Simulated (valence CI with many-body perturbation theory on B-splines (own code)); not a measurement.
The numbers below are computed, except where a source is named.
Level structure of Lv LXXXVI

Level of theory: relativistic CI+MBPT: three valence electrons over a frozen Dirac-Fock core [Ar] 3d10, a basis of 11 s, 11 p, 10 d, 8 f, 5 g, 2 h functions for each j, with the one-electron correlation potential Σ1, the two-electron term Σ2, the three-electron term Σ3, Breit, model QED; selected CI, second order for the rest, scaled by the run's own slope (own B-spline code, finite nucleus).

No measured spectrum was set against this ion. As an estimate, large intervals hold to a few tenths of a per cent, small ones and those within an open d or f shell to about a per cent. The list stops below the first excitations out of the core. The start configuration was taken from a lighter ion of the sequence.

Levels 46 to 73 of 73, with energies above the lowest level, (4s^2 4p1/2) J=1/2. "Leading %" is the weight of the configuration and term that name the level; weights of strongly mixed levels are sums over their largest components and can fall short, so below about 35 % the name and the second component can differ from the true leading terms, or belong to a minority configuration. In the jj column 3d3/2^4 stands for four electrons in 3d with j = 3/2.

| No. | Configuration | Term | J | E (eV) | Leading % | Second component | Leading jj |
| --- | --- | --- | --- | --- | --- | --- | --- |
| 46 | 4s 4p 4d | 4F° | 9/2 | 3092.7 | 100 |  | 4s 4p3/2 4d5/2 (100 %) |
| 47 | 4s 4p 4d | 2D° | 5/2 | 3113.2 | 45 | 40 % 4s 4p 4d 4P° | 4s 4p3/2 4d5/2 (100 %) |
| 48 | 4p2 4d | 2F | 5/2 | 3120.6 | 47 | 41 % 4p2 4d 4F | 4p1/2 4p3/2 4d3/2 (97 %) |
| 49 | 4s 4p 4d | 2F° | 7/2 | 3122.0 | 49 | 38 % 4s 4p 4d 4D° | 4s 4p3/2 4d5/2 (99 %) |
| 50 | 4s 4p 4d | 2D° | 3/2 | 3125.1 | 46 | 34 % 4s 4p 4d 2P° | 4s 4p3/2 4d5/2 (99 %) |
| 51 | 4p2 4d | 4F | 3/2 | 3125.1 | 42 | 25 % 4p2 4d 4D | 4p1/2 4p3/2 4d3/2 (100 %) |
| 52 | 4p2 4d | 4D | 1/2 | 3125.9 | 80 | 16 % 4p2 4d 2P | 4p1/2 4p3/2 4d3/2 (100 %) |
| 53 | 4p2 4d | 2G | 7/2 | 3132.9 | 57 | 25 % 4p2 4d 2F | 4p1/2 4p3/2 4d3/2 (99 %) |
| 54 | 4s 4p 4d | 2F° | 7/2 | 3135.8 | 63 | 29 % 4s 4p 4d 4D° | 4s 4p3/2 4d5/2 (100 %) |
| 55 | 4s 4p 4d | 2P° | 1/2 | 3145.1 | 82 | 9 % 4s 4p 4d 4D° | 4s 4p3/2 4d5/2 (99 %) |
| 56 | 4s 4p 4d | 2P° | 3/2 | 3151.6 | 72 | 11 % 4s 4p 4d 4P° | 4s 4p3/2 4d5/2 (100 %) |
| 57 | 4s 4p 4d | 2D° | 5/2 | 3157.0 | 60 | 23 % 4s 4p 4d 2F° | 4s 4p3/2 4d5/2 (99 %) |
| 58 | 4p2 4d | 2D | 3/2 | 3157.4 | 41 | 27 % 4p2 4d 2P | 4p1/2 4p3/2 4d3/2 (97 %) |
| 59 | 4p2 4d | 2D | 5/2 | 3158.8 | 37 | 18 % 4p2 4d 2F | 4p1/2 4p3/2 4d3/2 (96 %) |
| 60 | 4p2 4d | 2P | 1/2 | 3160.7 | 38 | 33 % 4p2 4d 4P | 4p1/2 4p3/2 4d3/2 (96 %) |
| 61 | 4s 4d2 | 4F | 3/2 | 3229.8 | 71 | 24 % 4s 4d2 2D | 4s 4d3/2^2 (97 %) |
| 62 | 4s 4d2 | 4F | 5/2 | 3242.8 | 35 | 28 % 4s 4d2 2F | 4s 4d3/2^2 (94 %) |
| 63 | 4s 4d2 | 4P | 1/2 | 3255.6 | 46 | 35 % 4s 4d2 2S | 4s 4d3/2^2 (96 %) |
| 64 | 4p2 4d | 4D | 7/2 | 3329.4 | 49 | 34 % 4p2 4d 4F | 4p1/2 4p3/2 4d5/2 (99 %) |
| 65 | 4p2 4d | 2G | 9/2 | 3334.9 | 63 | 32 % 4p2 4d 4F | 4p1/2 4p3/2 4d5/2 (95 %) |
| 66 | 4p2 4d | 2P | 3/2 | 3341.7 | 51 | 22 % 4p2 4d 4P | 4p1/2 4p3/2 4d5/2 (98 %) |
| 67 | 4p2 4d | 2D | 5/2 | 3344.0 | 40 | 28 % 4p2 4d 2F | 4p1/2 4p3/2 4d5/2 (96 %) |
| 68 | 4p2 4d | 4P | 5/2 | 3360.0 | 46 | 27 % 4p2 4d 2D | 4p1/2 4p3/2 4d5/2 (98 %) |
| 69 | 4p2 4d | 2F | 7/2 | 3361.3 | 65 | 18 % 4p2 4d 4F | 4p1/2 4p3/2 4d5/2 (94 %) |
| 70 | 4p2 4d | 2D | 3/2 | 3368.4 | 59 | 19 % 4p2 4d 2P | 4p1/2 4p3/2 4d5/2 (96 %) |
| 71 | 4p2 4d | 2P | 1/2 | 3368.5 | 52 | 38 % 4p2 4d 2S | 4p1/2 4p3/2 4d5/2 (96 %) |
| 72 | 4s2 5s | 2S | 1/2 | 3380.1 | 99 |  | 4s^2 5s (99 %) |
| 73 | 4s 4d2 | 4F | 7/2 | 3420.4 | 33 | 20 % 4s 4p 4f 4F | 4s 4p3/2 4f5/2 (55 %) |

The calculation behind this needed 1.9 min (wall time) on one thread of Arm Neoverse N1. The host was shared with other jobs.
